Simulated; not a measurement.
Results of a calculation; reference values are marked as such.
The darmstadtium anion Ds- inside a hard spherical wall (all orbitals vanish at R), configuration held at [Rn] 5f14 6d9 7s2 and not refilled when levels cross. Code: a radial shooting solver on a logarithmic mesh with Libxc functionals. Model: scalar-relativistic Kohn-Sham, r2SCAN, spin-polarised, spherical densities, finite nucleus; open shells are filled with parallel spins first (spin-orbit coupling, left out, can overturn this in heavy ions); meta-GGA in the generalised Kohn-Sham scheme; Fermi nuclear charge, rms radius 6.05 fm (estimated from 0.836 A^(1/3) + 0.57 fm). Eigenvalues in eV for spin up, with the zero of energy where the potential of the charges vanishes at infinity; a dash marks a level that is unbound or too diffuse for the functional's potential to be trusted. A positive occupied level is held by the wall or, in an anion where self-interaction has pushed it up, behind a barrier. The pressure on the wall is -dE/dV.

| R (bohr) | E (hartree) | kinetic (hartree) | e(5f) | e(6p) | e(7s) | e(6d) | e(7p, empty) | e(7d, empty) | pressure (GPa) |
|---|---|---|---|---|---|---|---|---|---|
| 10 | -44680.1983 | 58220.100 | -49.321 | -46.842 | -1.623 | 1.069 | 4.718 | 7.524 | 0.0209 |
| 6 | -44680.1457 | 58220.434 | -47.580 | -45.143 | -0.271 | 2.568 | 8.362 | 17.654 | 4.01 |
| 3.5 | -44678.7424 | 58226.992 | -33.557 | -32.452 | 14.092 | 14.662 | 32.900 | 61.532 | 430 |
| 3 | -44676.8991 | 58234.807 | -23.669 | -24.036 | 27.715 | 24.094 | 54.235 | 92.861 | 1470 |
| 2.5 | -44671.8485 | 58255.631 | -5.666 | -8.689 | 58.820 | 43.266 | 99.831 | 153.64 | 6210 |
| 1.5 | -44583.1164 | 58584.720 | 124.44 | 141.09 | 411.30 | 241.19 | 537.41 | 659.79 | 306000 |

Timing: 6 timed runs behind this took 0.25 to 0.39 s of wall time each (median 0.32 s), on one thread (processor not recorded).
